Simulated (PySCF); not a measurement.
## A small calculation by hand: oscillator strength and radiative lifetime

Al2(mu-Cl)2(OH)4 (Al2Cl2H4O4), SMILES [OH][Al]([OH])[Cl].[OH][Al]([OH])[Cl] (of the two monomers; the molecule is their bridged dimer), neutral, multiplicity 1.

Coordinates come from a B3LYP-D3(BJ)/def2-SVP optimisation. The isomer is the one that the SMILES or the coordinates give; other isomers of the formula were not compared. Other conformers were not sampled.

PySCF 2.14.0 with TDA-CAM-B3LYP/def2-SVPD puts the first singlet state with f over 0.02 at 7.91 eV (vertical), with the transition dipole (0.000, 0.000, 1.159) in atomic units.

Question: Find the oscillator strength, the wavelength and the radiative lifetime that this transition would have in vacuum if emission retraced absorption.

Answer: 
|μ|² = 1.3433 au, so |μ| = 2.95 D. ΔE = 7.91/27.211 = 0.2907 hartree. f = (2/3) ΔE |μ|² = 0.260 (the program prints 0.260).
λ = 1239.84/7.91 = 157 nm; ν = 63798 cm⁻¹.
Einstein's coefficient A = 0.6670 ν² f s⁻¹ (ν in cm⁻¹) = 7.1e8 s⁻¹, so τ = 1/A = 1.4 ns. This state is S4; the lower singlets have f = 0.000, 0.002, 0.000. The figure is the radiative limit of this one transition; relaxation, internal conversion, crossing to triplets and a medium change what is measured.
